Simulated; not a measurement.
Pr4+, configuration [Xe] 4f1. All-electron calculation, Dirac Kohn-Sham, BP86, spin-unpolarised, spherical densities, point nucleus; open shells fill j = l - 1/2 first. Program: a radial shooting solver on a logarithmic mesh with Libxc functionals.

Unscreened Slater integrals over Kohn-Sham orbitals (hartree). Large and small components are both included. Empty in this configuration: 4f7/2.

\begin{tabular}{lr}
integral & value \\ \hline
F0(4f5/2,4f5/2) & 0.99165 \\
F2(4f5/2,4f5/2) & 0.47470 \\
F4(4f5/2,4f5/2) & 0.29843 \\
F0(4f5/2,5p3/2) & 0.65549 \\
F2(4f5/2,5p3/2) & 0.23746 \\
G2(4f5/2,5p3/2) & 0.12159 \\
G4(4f5/2,5p3/2) & 0.095747 \\
F0(4f5/2,5p1/2) & 0.67725 \\
G2(4f5/2,5p1/2) & 0.13623 \\
F0(4f5/2,5s1/2) & 0.72555 \\
G3(4f5/2,5s1/2) & 0.14319 \\
F0(4f5/2,4f7/2) & 0.98807 \\
F2(4f5/2,4f7/2) & 0.47297 \\
F4(4f5/2,4f7/2) & 0.29734 \\
G2(4f5/2,4f7/2) & 0.47219 \\
G4(4f5/2,4f7/2) & 0.29688 \\
G6(4f5/2,4f7/2) & 0.21375 \\
F0(5p3/2,5p3/2) & 0.55188 \\
F2(5p3/2,5p3/2) & 0.30032 \\
F0(5p3/2,5p1/2) & 0.56282 \\
G2(5p3/2,5p1/2) & 0.30408 \\
F0(5p3/2,5s1/2) & 0.58562 \\
G1(5p3/2,5s1/2) & 0.39236 \\
F0(5p3/2,4f7/2) & 0.65454 \\
F2(5p3/2,4f7/2) & 0.23847 \\
G2(5p3/2,4f7/2) & 0.12319 \\
G4(5p3/2,4f7/2) & 0.096815 \\
F0(5p1/2,5p1/2) & 0.57473 \\
F0(5p1/2,5s1/2) & 0.59963 \\
G1(5p1/2,5s1/2) & 0.41317 \\
F0(5p1/2,4f7/2) & 0.67620 \\
G4(5p1/2,4f7/2) & 0.10706 \\
F0(5s1/2,5s1/2) & 0.62911 \\
F0(5s1/2,4f7/2) & 0.72428 \\
G3(5s1/2,4f7/2) & 0.14458 \\
F0(4f7/2,4f7/2) & 0.98452 \\
F2(4f7/2,4f7/2) & 0.47129 \\
F4(4f7/2,4f7/2) & 0.29628 \\
F6(4f7/2,4f7/2) & 0.21331 \\
\end{tabular}

The calculation behind this took 0.2 s of wall time on one thread of Arm Neoverse N1. The host was shared with other jobs, which can slow a run.
